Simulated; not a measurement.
Reactions of `[OH][Ga]([OH])[OH]`.

Gas-phase electronic energies from the program, PBE0-D4/def2-TZVP geometries. CBS: MP2 limit from def2 TZ/QZ plus the TZ coupled-cluster correction, frozen cores. This one scheme is used for every species, atoms too. Functionals use def2-TZVPP. Open shells (•) are unrestricted, without spin–orbit coupling. Spin–orbit coupling would lower the free atoms: a little for O; clearly for Ga. Bonds to Br, Ga, Se are less sure, by a few kJ/mol each and by 10 to 20 or more in all where they break to atoms, as the def2 sets lack core-valence functions. Scalar relativity is left out up to krypton. Each species was taken in one conformer, which may not be the lowest.

```csv
reaction,PBE-D4 (kcal/mol),B2PLYP (kcal/mol),PBE0-D4 (kcal/mol)
`[OH][Ga]([OH])[OH]` + silanol → `[OH][Ga]([OH])[O][SiH3]` + H₂O,-2.4,-2.9,-3.4
`[OH][Ga]([OH])[OH]` + H–F → `[OH][Ga]([OH])[F]` + H₂O,-6.0,-6.3,-5.8
`[OH][Ga]([OH])[OH]` → `[OH][Ga][OH]`• + `[OH]`•,105.0,105.5,103.6
`[OH][Ga]([OH])[OH]` + CH₃OH → `C[O][Ga]([OH])[OH]` + H₂O,1.3,1.6,1.4
`[OH][Ga]([OH])[OH]` → Ga• + 3 H• + 3 O•,605.4,588.5,583.7
`[OH][Ga]([OH])[OH]` + NH₃ → `[NH2][Ga]([OH])[OH]` + H₂O,5.6,6.2,5.0
`[OH][Ga]([OH])[OH]` + H₂S → `[OH][Ga]([OH])[SH]` + H₂O,-9.4,-6.9,-9.8
`[OH][Ga]([OH])[OH]` + HCl → `[OH][Ga]([OH])[Cl]` + H₂O,-14.4,-13.5,-15.4
`[OH][Ga]([OH])[OH]` + HBr → `[OH][Ga]([OH])[Br]` + H₂O,-17.2,-16.1,-18.3
`[OH][Ga]([OH])[OH]` + H₂Se → `[OH][Ga]([OH])[SeH]` + H₂O,-12.3,-10.0,-12.8
```

Give the CCSD(T)/CBS values in the same order. (Best estimate.)

The program gave: -4.1, -4.8, 111.6, 0.6, 603.0, 4.2, -8.6, -14.1, -17.1, -11.8 kcal/mol.

Largest T1 diagnostic: 0.017, for `[OH][Ga][OH]`•.

Wall-clock times of runs on species here (2 to 10 atoms): PBE0-D4/def2-TZVPP single point (20 runs), 0.15 to 5.5 s each on 2 to 4 threads; PBE0-D4/def2-TZVP vibrational analysis (17 runs), 0.8 s to 1.8 min each on 2 to 4 threads, plus one NVIDIA H100 GPU for one of the runs. They ran on AMD EPYC 7R13 or AMD EPYC 9R45 (where recorded). Some hosts and some GPUs were shared with other jobs. The program was a development build.
